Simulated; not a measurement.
**Molecular dynamics of FGeH7O2Si**

input.yaml

```yaml
crystal:
  periodic: [false, false, false]
  atoms:
    - { symbol: Ge, position_ang: [-0.234512, -0.062049, 0.012081] }
    - { symbol: O, position_ang: [0.106901, 0.33185, 1.889283] }
    - { symbol: H, position_ang: [-0.620448, 0.471752, 2.509694] }
    - { symbol: F, position_ang: [1.186739, 0.128116, -0.938764] }
    - { symbol: H, position_ang: [-1.060711, 1.178987, -0.261641] }
    - { symbol: O, position_ang: [-1.301352, -1.382797, -0.364917] }
    - { symbol: H, position_ang: [-0.885891, -2.245506, -0.325734] }
    - { symbol: Si, position_ang: [1.519848, -2.269179, 1.144029] }
    - { symbol: H, position_ang: [1.011557, -3.089816, -0.005936] }
    - { symbol: H, position_ang: [2.978154, -2.110262, 0.898819] }
    - { symbol: H, position_ang: [1.384318, -3.198804, 2.308081] }
    - { symbol: H, position_ang: [0.639995, -0.604195, 1.952406] }
basis:
  gaussian: { orbitals: def2-SVP }
hamiltonian:
  xc: { name: BHLYP }
md:
  timestep: 0.5
  n_steps: 200
  ensemble: nve
  temperature: 300.0
  initial_velocities: maxwell_boltzmann
  seed: 10078
```

Run as:

```bash
$ dft run input.yaml --threads 4 --pin off --max-ram 5120MiB --backend cpu --events-out ev --progress --plain --runs-dir out
```

It starts at the highest image of a converged band. Of that band: A structure lower than the first end lies on the path between it and the top, so the climb from that side starts below the end, which may itself be a saddle point or a shallow side well. Neighbouring images differ by up to 2.8 eV, so the band resolves the path poorly. A vibrational analysis at the climbing image gives one clearly imaginary mode, 730i cm⁻¹: a first-order saddle point.

Output, in part (one step line in 3, the closing report, with atoms numbered from 0):

```
md step     0: t =     0.00 fs  T =   300.0 K  F+E_penalty+E_count = -71301.25119273 eV  E_kin = 0.387780 eV  conserved = -71300.86341274 eV  (28 SCF iters)
md step     3: t =     1.50 fs  T =   284.1 K  F+E_penalty+E_count = -71301.23046553 eV  E_kin = 0.367291 eV  conserved = -71300.86317468 eV  (34 SCF iters)
md step     6: t =     3.00 fs  T =   256.0 K  F+E_penalty+E_count = -71301.19402444 eV  E_kin = 0.330962 eV  conserved = -71300.86306255 eV  (33 SCF iters)
md step     9: t =     4.50 fs  T =   227.2 K  F+E_penalty+E_count = -71301.15686584 eV  E_kin = 0.293708 eV  conserved = -71300.86315792 eV  (34 SCF iters)
md step    12: t =     6.00 fs  T =   193.3 K  F+E_penalty+E_count = -71301.11279405 eV  E_kin = 0.249843 eV  conserved = -71300.86295142 eV  (25 SCF iters)
md step    15: t =     7.50 fs  T =   169.5 K  F+E_penalty+E_count = -71301.08206806 eV  E_kin = 0.219038 eV  conserved = -71300.86303036 eV  (26 SCF iters)
md step    18: t =     9.00 fs  T =   151.4 K  F+E_penalty+E_count = -71301.05871059 eV  E_kin = 0.195656 eV  conserved = -71300.86305507 eV  (29 SCF iters)
md step    21: t =    10.50 fs  T =   138.9 K  F+E_penalty+E_count = -71301.04235224 eV  E_kin = 0.179540 eV  conserved = -71300.86281232 eV  (26 SCF iters)
md step    24: t =    12.00 fs  T =   150.8 K  F+E_penalty+E_count = -71301.05792196 eV  E_kin = 0.194938 eV  conserved = -71300.86298385 eV  (34 SCF iters)
md step    27: t =    13.50 fs  T =   173.6 K  F+E_penalty+E_count = -71301.08748935 eV  E_kin = 0.224392 eV  conserved = -71300.86309746 eV  (33 SCF iters)
md step    30: t =    15.00 fs  T =   196.0 K  F+E_penalty+E_count = -71301.11638190 eV  E_kin = 0.253373 eV  conserved = -71300.86300911 eV  (33 SCF iters)
md step    33: t =    16.50 fs  T =   222.0 K  F+E_penalty+E_count = -71301.15003880 eV  E_kin = 0.286917 eV  conserved = -71300.86312164 eV  (34 SCF iters)
md step    36: t =    18.00 fs  T =   247.6 K  F+E_penalty+E_count = -71301.18283402 eV  E_kin = 0.320080 eV  conserved = -71300.86275425 eV  (34 SCF iters)
md step    39: t =    19.50 fs  T =   311.1 K  F+E_penalty+E_count = -71301.26424253 eV  E_kin = 0.402141 eV  conserved = -71300.86210167 eV  (33 SCF iters)
md step    42: t =    21.00 fs  T =   481.6 K  F+E_penalty+E_count = -71301.48421904 eV  E_kin = 0.622558 eV  conserved = -71300.86166123 eV  (32 SCF iters)
md step    45: t =    22.50 fs  T =   804.9 K  F+E_penalty+E_count = -71301.90390698 eV  E_kin = 1.040383 eV  conserved = -71300.86352405 eV  (32 SCF iters)
md step    48: t =    24.00 fs  T =  1082.5 K  F+E_penalty+E_count = -71302.27180997 eV  E_kin = 1.399290 eV  conserved = -71300.87252011 eV  (31 SCF iters)
md step    51: t =    25.50 fs  T =   720.9 K  F+E_penalty+E_count = -71301.79847295 eV  E_kin = 0.931811 eV  conserved = -71300.86666161 eV  (33 SCF iters)
md step    54: t =    27.00 fs  T =   605.4 K  F+E_penalty+E_count = -71301.63985431 eV  E_kin = 0.782499 eV  conserved = -71300.85735510 eV  (32 SCF iters)
md step    57: t =    28.50 fs  T =  1291.0 K  F+E_penalty+E_count = -71302.54482577 eV  E_kin = 1.668777 eV  conserved = -71300.87604912 eV  (31 SCF iters)
md step    60: t =    30.00 fs  T =  1243.0 K  F+E_penalty+E_count = -71302.47441221 eV  E_kin = 1.606692 eV  conserved = -71300.86772050 eV  (31 SCF iters)
md step    63: t =    31.50 fs  T =   841.1 K  F+E_penalty+E_count = -71301.94924819 eV  E_kin = 1.087225 eV  conserved = -71300.86202286 eV  (32 SCF iters)
md step    66: t =    33.00 fs  T =   665.5 K  F+E_penalty+E_count = -71301.72107069 eV  E_kin = 0.860171 eV  conserved = -71300.86089994 eV  (33 SCF iters)
md step    69: t =    34.50 fs  T =   861.8 K  F+E_penalty+E_count = -71301.97597441 eV  E_kin = 1.113944 eV  conserved = -71300.86203051 eV  (32 SCF iters)
md step    72: t =    36.00 fs  T =  1297.4 K  F+E_penalty+E_count = -71302.54345014 eV  E_kin = 1.677044 eV  conserved = -71300.86640594 eV  (31 SCF iters)
md step    75: t =    37.50 fs  T =  1515.1 K  F+E_penalty+E_count = -71302.83157802 eV  E_kin = 1.958359 eV  conserved = -71300.87321859 eV  (31 SCF iters)
md step    78: t =    39.00 fs  T =  1089.5 K  F+E_penalty+E_count = -71302.27066757 eV  E_kin = 1.408287 eV  conserved = -71300.86238079 eV  (31 SCF iters)
md step    81: t =    40.50 fs  T =  1051.6 K  F+E_penalty+E_count = -71302.21977366 eV  E_kin = 1.359260 eV  conserved = -71300.86051390 eV  (32 SCF iters)
md step    84: t =    42.00 fs  T =  1548.4 K  F+E_penalty+E_count = -71302.87328787 eV  E_kin = 2.001525 eV  conserved = -71300.87176252 eV  (31 SCF iters)
md step    87: t =    43.50 fs  T =  1544.9 K  F+E_penalty+E_count = -71302.86316586 eV  E_kin = 1.996893 eV  conserved = -71300.86627302 eV  (31 SCF iters)
md step    90: t =    45.00 fs  T =  1297.6 K  F+E_penalty+E_count = -71302.54029617 eV  E_kin = 1.677273 eV  conserved = -71300.86302334 eV  (32 SCF iters)
md step    93: t =    46.50 fs  T =  1133.0 K  F+E_penalty+E_count = -71302.32662032 eV  E_kin = 1.464511 eV  conserved = -71300.86210901 eV  (32 SCF iters)
md step    96: t =    48.00 fs  T =  1163.0 K  F+E_penalty+E_count = -71302.36513510 eV  E_kin = 1.503307 eV  conserved = -71300.86182763 eV  (32 SCF iters)
md step    99: t =    49.50 fs  T =  1411.1 K  F+E_penalty+E_count = -71302.68674696 eV  E_kin = 1.824004 eV  conserved = -71300.86274269 eV  (31 SCF iters)
md step   102: t =    51.00 fs  T =  1775.8 K  F+E_penalty+E_count = -71303.16092257 eV  E_kin = 2.295339 eV  conserved = -71300.86558400 eV  (31 SCF iters)
md step   105: t =    52.50 fs  T =  1954.8 K  F+E_penalty+E_count = -71303.39827897 eV  E_kin = 2.526757 eV  conserved = -71300.87152213 eV  (31 SCF iters)
md step   108: t =    54.00 fs  T =  1557.2 K  F+E_penalty+E_count = -71302.87835325 eV  E_kin = 2.012810 eV  conserved = -71300.86554323 eV  (31 SCF iters)
md step   111: t =    55.50 fs  T =  1353.7 K  F+E_penalty+E_count = -71302.60771807 eV  E_kin = 1.749848 eV  conserved = -71300.85787042 eV  (32 SCF iters)
md step   114: t =    57.00 fs  T =  1859.6 K  F+E_penalty+E_count = -71303.27553017 eV  E_kin = 2.403695 eV  conserved = -71300.87183545 eV  (31 SCF iters)
md step   117: t =    58.50 fs  T =  1930.5 K  F+E_penalty+E_count = -71303.36303516 eV  E_kin = 2.495385 eV  conserved = -71300.86765044 eV  (31 SCF iters)
md step   120: t =    60.00 fs  T =  1643.6 K  F+E_penalty+E_count = -71302.98775348 eV  E_kin = 2.124458 eV  conserved = -71300.86329515 eV  (31 SCF iters)
md step   123: t =    61.50 fs  T =  1404.5 K  F+E_penalty+E_count = -71302.67744446 eV  E_kin = 1.815502 eV  conserved = -71300.86194197 eV  (32 SCF iters)
md step   126: t =    63.00 fs  T =  1371.5 K  F+E_penalty+E_count = -71302.63465895 eV  E_kin = 1.772771 eV  conserved = -71300.86188747 eV  (32 SCF iters)
md step   129: t =    64.50 fs  T =  1560.1 K  F+E_penalty+E_count = -71302.87889405 eV  E_kin = 2.016522 eV  conserved = -71300.86237226 eV  (32 SCF iters)
md step   132: t =    66.00 fs  T =  1904.9 K  F+E_penalty+E_count = -71303.32697687 eV  E_kin = 2.462255 eV  conserved = -71300.86472152 eV  (31 SCF iters)
md step   135: t =    67.50 fs  T =  2152.3 K  F+E_penalty+E_count = -71303.65195833 eV  E_kin = 2.782034 eV  conserved = -71300.86992396 eV  (31 SCF iters)
md step   138: t =    69.00 fs  T =  1885.4 K  F+E_penalty+E_count = -71303.30608617 eV  E_kin = 2.437131 eV  conserved = -71300.86895520 eV  (31 SCF iters)
md step   141: t =    70.50 fs  T =  1482.6 K  F+E_penalty+E_count = -71302.77276926 eV  E_kin = 1.916372 eV  conserved = -71300.85639683 eV  (32 SCF iters)
md step   144: t =    72.00 fs  T =  1838.5 K  F+E_penalty+E_count = -71303.24591822 eV  E_kin = 2.376472 eV  conserved = -71300.86944640 eV  (32 SCF iters)
md step   147: t =    73.50 fs  T =  2014.2 K  F+E_penalty+E_count = -71303.47227360 eV  E_kin = 2.603490 eV  conserved = -71300.86878318 eV  (31 SCF iters)
md step   150: t =    75.00 fs  T =  1763.3 K  F+E_penalty+E_count = -71303.14338731 eV  E_kin = 2.279296 eV  conserved = -71300.86409109 eV  (32 SCF iters)
md step   153: t =    76.50 fs  T =  1474.7 K  F+E_penalty+E_count = -71302.76838816 eV  E_kin = 1.906214 eV  conserved = -71300.86217430 eV  (33 SCF iters)
md step   156: t =    78.00 fs  T =  1355.8 K  F+E_penalty+E_count = -71302.61438602 eV  E_kin = 1.752519 eV  conserved = -71300.86186680 eV  (33 SCF iters)
md step   159: t =    79.50 fs  T =  1446.9 K  F+E_penalty+E_count = -71302.73256796 eV  E_kin = 1.870236 eV  conserved = -71300.86233183 eV  (33 SCF iters)
md step   162: t =    81.00 fs  T =  1703.9 K  F+E_penalty+E_count = -71303.06559702 eV  E_kin = 2.202436 eV  conserved = -71300.86316055 eV  (32 SCF iters)
md step   165: t =    82.50 fs  T =  2020.2 K  F+E_penalty+E_count = -71303.47783157 eV  E_kin = 2.611357 eV  conserved = -71300.86647505 eV  (31 SCF iters)
md step   168: t =    84.00 fs  T =  2070.5 K  F+E_penalty+E_count = -71303.54776279 eV  E_kin = 2.676269 eV  conserved = -71300.87149373 eV  (31 SCF iters)
md step   171: t =    85.50 fs  T =  1615.4 K  F+E_penalty+E_count = -71302.94934659 eV  E_kin = 2.088008 eV  conserved = -71300.86133872 eV  (31 SCF iters)
md step   174: t =    87.00 fs  T =  1606.7 K  F+E_penalty+E_count = -71302.93865910 eV  E_kin = 2.076884 eV  conserved = -71300.86177547 eV  (31 SCF iters)
md step   177: t =    88.50 fs  T =  2012.3 K  F+E_penalty+E_count = -71303.47255195 eV  E_kin = 2.601099 eV  conserved = -71300.87145312 eV  (31 SCF iters)
md step   180: t =    90.00 fs  T =  1908.0 K  F+E_penalty+E_count = -71303.33228982 eV  E_kin = 2.466267 eV  conserved = -71300.86602328 eV  (31 SCF iters)
md step   183: t =    91.50 fs  T =  1574.1 K  F+E_penalty+E_count = -71302.89756485 eV  E_kin = 2.034721 eV  conserved = -71300.86284428 eV  (31 SCF iters)
md step   186: t =    93.00 fs  T =  1334.1 K  F+E_penalty+E_count = -71302.58628191 eV  E_kin = 1.724415 eV  conserved = -71300.86186727 eV  (32 SCF iters)
md step   189: t =    94.50 fs  T =  1301.0 K  F+E_penalty+E_count = -71302.54345822 eV  E_kin = 1.681618 eV  conserved = -71300.86184032 eV  (32 SCF iters)
md step   192: t =    96.00 fs  T =  1478.9 K  F+E_penalty+E_count = -71302.77414716 eV  E_kin = 1.911595 eV  conserved = -71300.86255226 eV  (32 SCF iters)
md step   195: t =    97.50 fs  T =  1789.3 K  F+E_penalty+E_count = -71303.17725700 eV  E_kin = 2.312807 eV  conserved = -71300.86445040 eV  (31 SCF iters)
md step   198: t =    99.00 fs  T =  2016.9 K  F+E_penalty+E_count = -71303.47678094 eV  E_kin = 2.607084 eV  conserved = -71300.86969736 eV  (31 SCF iters)
md step   200: t =   100.00 fs  T =  1910.9 K  F+E_penalty+E_count = -71303.34107580 eV  E_kin = 2.469972 eV  conserved = -71300.87110380 eV  (27 SCF iters)
Total energy: -71303.34128150 eV, -2620.3494609546 hartree
Atom 0 at    -0.490529     0.324823    -0.113755 Å, force    -1.171256     1.101653     1.384168 eV/Å
Atom 1 at    -0.692988     0.991322     1.511808 Å, force     0.434415     0.204682    -0.561498 eV/Å
Atom 2 at    -0.103262     1.650639     1.879867 Å, force    -0.116218    -0.093357    -0.308401 eV/Å
Atom 3 at     1.090872    -0.112837    -0.517113 Å, force     1.627410     0.025736    -0.198910 eV/Å
Atom 4 at    -0.975504     1.191809    -1.255323 Å, force    -0.173534     0.026108     0.077570 eV/Å
Atom 5 at    -1.119107    -1.252470     0.153481 Å, force    -0.209299    -0.775398    -0.511118 eV/Å
Atom 6 at    -0.379022    -1.796472    -0.125344 Å, force    -0.376395    -0.521772     0.122281 eV/Å
Atom 7 at     2.434392    -3.443789     1.179071 Å, force    -0.501296    -2.368076    -1.505735 eV/Å
Atom 8 at     2.433451    -3.086135    -0.238099 Å, force     0.191320    -0.062724    -0.516413 eV/Å
Atom 9 at     3.644949    -4.223205     1.511558 Å, force    -0.013597     0.104753     0.182559 eV/Å
Atom 10 at     1.174045    -4.216333     1.394812 Å, force     0.305821    -0.179510     0.067434 eV/Å
Atom 11 at     2.228237    -2.260855     1.814929 Å, force     0.002627     2.537904     1.768063 eV/Å
Dipole moment:     0.235074     0.394488    -0.134086 e Å
```

All steps were run. The conserved energy stayed within 1.1 meV per atom of its start (net change -0.64 meV per atom), so the integration is sound. The kinetic energy rose, since the run started high on the potential surface and went downhill. It ends in pieces (FGeH3O2 + H4Si), so much of that is their flight and rotation, not heat. A run of 0.1 ps of so small a system gives no equilibrium averages. The orbitals stay closed-shell, which can raise the energy where a bond breaks towards radicals; this wasn't checked here.

Between its relaxed ends the band would form Ge1–Si8, O2–H12 and break Ge1–O2, Si8–H12. These pairs go: Ge1–Si8 3.04 → 4.94 Å, O2–H12 1.08 → 4.38 Å, Ge1–O2 1.95 → 1.77 Å, Si8–H12 2.05 → 1.36 Å. In the last frame they stand as before the step (other bonds may differ from the relaxed reactants and products). These pairs come and go: their bonding changes 10 times, last at 96 of 100 fs, so the outcome isn't settled. It ends as FGeH3O2 + H4Si. Pairs count as bonded within 1.25 times the sum of covalent radii (0.12 Å more for H–H).

Last frame:

```xyz
12
Properties=species:S:1:pos:R:3
Ge -0.490 0.325 -0.114
O -0.693 0.991 1.512
H -0.103 1.651 1.880
F 1.091 -0.113 -0.517
H -0.976 1.192 -1.255
O -1.119 -1.252 0.153
H -0.379 -1.796 -0.125
Si 2.434 -3.444 1.179
H 2.433 -3.086 -0.238
H 3.645 -4.223 1.512
H 1.174 -4.216 1.395
H 2.228 -2.261 1.815
```

Time of the run: 3 min on 4 threads of AMD EPYC 9R45 96-Core Processor (Zen 5) (shared host), peak memory 0.36 GiB.
